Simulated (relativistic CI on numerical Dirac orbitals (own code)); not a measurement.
Sensitivity of the levels of Og42+ to α and to the nuclear radius

Computed by Dirac-Coulomb-Breit CI, orbitals from a KLI potential per configuration, derivatives by finite differences, unscaled Slater integrals, QED left out (own radial code, finite nucleus).

Configurations in the expansion (outside the closed core [Kr] 4d10 4f14): 5s²5p⁶5d⁸, 5s²5p⁶5d⁷5f, 5s²5p⁵5d⁹, 5s²5p⁴5d¹⁰, 5s²5p⁶5d⁷6s, 5s5p⁶5d⁹, 5s²5p⁶5d⁶6s², 5s²5p⁶5d⁷6p. Levels of other configurations are missing.

With x = (α/α₀)² − 1 an excitation energy changes as ω = ω₀ + qx; K = 2q/ω₀ is the relative enhancement. Terms are leading LS components, so labels can repeat. The field-shift factor is F = δν/δ⟨r²⟩ for the transition from the lowest level.

Lowest level 5s²5p⁶5d⁸ ³F4.

```
           Level  ω₀ (cm⁻¹)  q (cm⁻¹)  F (GHz/fm²)
   5s²5p⁶5d⁸ ¹D2      23136    -893.7         8.71
   5s²5p⁶5d⁸ ¹S0      81337      2332         19.1
   5s²5p⁶5d⁸ ³F3     412745    426800          284
   5s²5p⁶5d⁸ ³P2     440110    427700          291
   5s²5p⁶5d⁸ ³P1     452112    427800          298
   5s²5p⁶5d⁸ ¹G4     457863    424800          293
   5s²5p⁶5d⁸ ³F2     847852    855100          569
   5s²5p⁶5d⁸ ³P0     917475    857000          579
5s²5p⁶5d⁷5f ³G°4    1822178     -4531          514
5s²5p⁶5d⁷5f ³F°3    1833984     26530          533
5s²5p⁶5d⁷5f ⁵G°5    1833990     -1348          520
5s²5p⁶5d⁷5f ³P°2    1839418      -532          522
5s²5p⁶5d⁷5f ³F°2    1848359      7411          526
```

At this charge energies of transitions that change n are usually good to better than 1 %, and those within a shell (Δn = 0) to a few per cent.

Question: Which transition from the lowest level has the largest |K|?

Answer: 5s²5p⁶5d⁸ ³F3 at 412745 cm⁻¹, K = 2.07.
